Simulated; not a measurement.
Species: He II. Configuration: 1s0.5 2s0.5 (fractional occupations, a model configuration).

Calculated with a radial shooting solver on a logarithmic mesh with Libxc functionals: scalar-relativistic Kohn-Sham, PBE, spin-unpolarised, spherical densities, finite nucleus; Gaussian nuclear charge, rms radius 1.6755 fm; without spin polarisation the odd electron is poorly described.

Energy parts (eV):
| part | energy |
|---|---|
| total | -33.933 |
| kinetic | 33.702 |
| electron-nucleus | -67.634 |
| Hartree | 7.855 |
| exchange-correlation | -7.855 |

Orbitals (lengths in bohr, moments of r in powers of bohr; r(max) is where P^2 peaks; r(90%) holds 90 % of the orbital's charge):
orbital,occ.,eigenvalue (eV),r(90%),r(max),<r^4>,<r>
1s,0.5,-47.4580,1.31,0.4851,1.365,0.7370
2s,0.5,-8.8697,5.01,2.842,262.1,3.294
2p,0,-7.9887,4.74,2.435,208.1,2.961

The highest occupied level is 2s at -8.870 eV. Summed over all electrons, <r^2> = 6.673 bohr^2, which gives a Langevin (diamagnetic) susceptibility term of -5.29 x 10^-6 cm^3/mol. The electron density at the nucleus is 1.495 e/bohr^3 (large components only).

Run on one thread of a shared host, so times are rough (Arm Neoverse V2): 0.03 s of CPU time, 0.03 s wall, 14 iterations on 2189 mesh points.
